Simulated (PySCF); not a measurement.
A species of formula C6H11FOSi has this rotational fingerprint, computed with PBE0/pcSseg-1 in PySCF (dipole) on a GFN2-xTB geometry, gas phase:

```
Rotational constants : A = 4433, B = 545.1, C = 532.1 MHz
Dipole components    : |μa| = 0.21 D, |μb| = 0.61 D, |μc| = 0.78 D
Inertial defect      : -91.35 u·Å²
κ                    : -0.99
```

Question: Which candidate fits, each taken in the one conformer that was computed?
A. `[F:1][CH2:2][CH2:3][SiH2:4][O:5][C@:6]12[CH2:7][C@H:8]1[CH2:9]2` with F1–C2–C3–Si4 57°, C2–C3–Si4–O5 173°, C3–Si4–O5–C6 177°, Si4–O5–C6–C7 42°
B. `[F:1][C@@H:2]1[CH2:3][O:4][CH2:5][C@:6]12[CH2:7][C@H:8]2[SiH3:9]` with F1–C2–C3–O4 -137°, C2–C3–O4–C5 35°, C3–O4–C5–C6 -38°, O4–C5–C6–C7 169°
C. `[CH2:1]=[C:2]([CH3:3])[Si@@H:4]([CH:5]=[O:6])[C@@H:7]([CH3:8])[F:9]` with C1–C2–Si4–C5 -116°, C2–Si4–C5–O6 -38°, C2–Si4–C7–C8 79°
D. `[F:1][SiH2:2][CH2:3][O:4][C:5]1=[CH:6][CH2:7][CH2:8][CH2:9]1` with F1–Si2–C3–O4 -179°, Si2–C3–O4–C5 180°, C3–O4–C5–C6 0°, C5–C6–C7–C8 13°, C6–C7–C8–C9 -21°, C7–C8–C9–C5 20°, O4–C5–C9–C8 168°

Answer: A. It is FCC[SiH2]O[C@]12C[C@H]1C2, a near-prolate asymmetric top, point group C1. The candidates at the same level (rigid rotor, commonest isotopes):

| SMILES | A (MHz) | B (MHz) | C (MHz) | μa (D) | μb (D) | μc (D) | Δ (u·Å²) | point group | rotor |
| --- | --- | --- | --- | --- | --- | --- | --- | --- | --- |
| F[C@@H]1COC[C@]12C[C@H]2[SiH3] | 2330 | 955.9 | 770.6 | 0.64 | 0.49 | 0.27 | -89.74 | C1 | asymmetric top |
| F[SiH2]COC1=CCCC1 | 4957 | 503.0 | 465.5 | 1.33 | 0.24 | 0.09 | -20.88 | C1 | near-prolate asymmetric top |
| C=C(C)[Si@@H](C=O)[C@@H](C)F | 1626 | 1031 | 695.5 | 0.82 | 2.78 | 0.00 | -74.40 | C1 | asymmetric top |
| FCC[SiH2]O[C@]12C[C@H]1C2 | 4433 | 545.1 | 532.1 | 0.21 | 0.61 | 0.78 | -91.35 | C1 | near-prolate asymmetric top |

`F[C@@H]1COC[C@]12C[C@H]2[SiH3]` has B 75 % too high; `C=C(C)[Si@@H](C=O)[C@@H](C)F` has B 89 % too high; `F[SiH2]COC1=CCCC1` has C 13 % too low. No structure here is proved a minimum.

Timing: 4 timed runs behind this (PBE0/pcSseg-1 NMR shielding; inputs of 20 atoms) needed 37 to 96 s of wall time each, on one thread of Arm Neoverse N1 or Arm Neoverse V2. The hosts were shared with other jobs, which can slow a run.
